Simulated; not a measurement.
C4H11N, charge +1, doublet, at a GFN2-xTB geometry (a state made from the parent by changing its charge; the spin is typed, not shown lowest), atoms displaced at random by about 0.08 Å a coordinate; B3LYP/6-31G, gradient.

Here is a job for the program.
Input:
```yaml
crystal:
  periodic: [false, false, false]
  atoms:
    - {symbol: C, position_ang: [2.25281785, -0.51797558, 0.02938648]}
    - {symbol: C, position_ang: [0.79113704, -0.39524253, 0.53534332]}
    - {symbol: N, position_ang: [-0.00600085, 0.31635240, -0.69307287]}
    - {symbol: C, position_ang: [-1.25510244, 0.51198558, -0.58957057]}
    - {symbol: C, position_ang: [-1.97174411, 0.16103180, 0.63258276]}
    - {symbol: H, position_ang: [2.45413972, -1.23161709, -0.83172626]}
    - {symbol: H, position_ang: [2.75054835, 0.25915742, -0.18478615]}
    - {symbol: H, position_ang: [2.88428924, -1.01607140, 0.85236606]}
    - {symbol: H, position_ang: [0.65076585, 0.25883523, 1.16482522]}
    - {symbol: H, position_ang: [0.42982335, -1.40597245, 0.82825828]}
    - {symbol: H, position_ang: [0.38496746, 0.32096479, -1.66841998]}
    - {symbol: H, position_ang: [-1.53653323, 1.45780987, -0.87290952]}
    - {symbol: H, position_ang: [-1.75919998, -0.00680549, -1.32253804]}
    - {symbol: H, position_ang: [-1.56916341, 0.80908872, 1.57331631]}
    - {symbol: H, position_ang: [-2.02993576, -0.81779490, 0.90985774]}
    - {symbol: H, position_ang: [-3.06291152, 0.54774933, 0.57918107]}
basis:
  gaussian:
    orbitals: 6-31G
hamiltonian:
  xc: b3lyp
total_charge: 1
magnetization: {spin_polarized: true, initial_magnetization: 1}
output: {forces: true}
```

Output, abridged:

```
Functional definition: B3LYP
992 factors; integrals over basis functions are off by at most 1.8e-4 eV
mean field evaluation 1: about -5790.8451 eV, gradient 5.3e1 eV
mean field evaluation 2: about -5786.4500 eV, gradient 6.0e1 eV
mean field evaluation 4: about -5804.6256 eV, gradient 3.7e0 eV
mean field evaluation 8: about -5804.9985 eV, gradient 2.5e-1 eV
mean field evaluation 16: about -5804.9989 eV, gradient 4.4e-4 eV
mean field -5804.99890937 eV, -213.3297751496 hartree, gradient 2.3e-5 eV, S^2 0.754373; 0 other end points of the search recorded, 0 dependent functions left out
the calculation of the forces begins
reference -5804.99910744 eV, -213.3297824287 hartree; 21, 20 occupied and 46, 47 virtual orbitals, 992 factors
Total energy: -5804.99910744 eV, -213.3297824287 hartree
Atom 0 at     2.252818    -0.517976     0.029386 Å, force    -1.991943    -8.122405     2.589676 eV/Å
Atom 1 at     0.791137    -0.395243     0.535343 Å, force     3.006617    -5.867666    -9.581220 eV/Å
Atom 2 at    -0.006001     0.316352    -0.693073 Å, force     8.348680    -3.588293    -0.058835 eV/Å
Atom 3 at    -1.255102     0.511986    -0.589571 Å, force    -6.201154     0.232691     1.891113 eV/Å
Atom 4 at    -1.971744     0.161032     0.632583 Å, force    -1.944146     5.326636     3.791764 eV/Å
Atom 5 at     2.454140    -1.231617    -0.831726 Å, force    -1.013432     0.549191     0.785421 eV/Å
Atom 6 at     2.750548     0.259157    -0.184786 Å, force     3.256651     6.912873    -1.549101 eV/Å
Atom 7 at     2.884289    -1.016071     0.852366 Å, force    -1.006649     0.597195    -0.774663 eV/Å
Atom 8 at     0.650766     0.258835     1.164825 Å, force    -1.216492     6.723992     7.436840 eV/Å
Atom 9 at     0.429823    -1.405972     0.828258 Å, force    -0.498840     0.772244    -0.588782 eV/Å
Atom 10 at     0.384967     0.320965    -1.668420 Å, force     0.403351     0.144599     1.275555 eV/Å
Atom 11 at    -1.536533     1.457810    -0.872910 Å, force    -0.701181     3.329649    -0.963917 eV/Å
Atom 12 at    -1.759200    -0.006805    -1.322538 Å, force    -1.493635    -1.709057    -2.829032 eV/Å
Atom 13 at    -1.569163     0.809089     1.573316 Å, force    -0.757375    -1.588002    -1.893803 eV/Å
Atom 14 at    -2.029936    -0.817795     0.909858 Å, force     0.171787    -3.031696     0.642943 eV/Å
Atom 15 at    -3.062912     0.547749     0.579181 Å, force     1.637763    -0.681951    -0.173961 eV/Å
Dipole moment:    -0.136706     0.063685    -0.376978 e Å
```
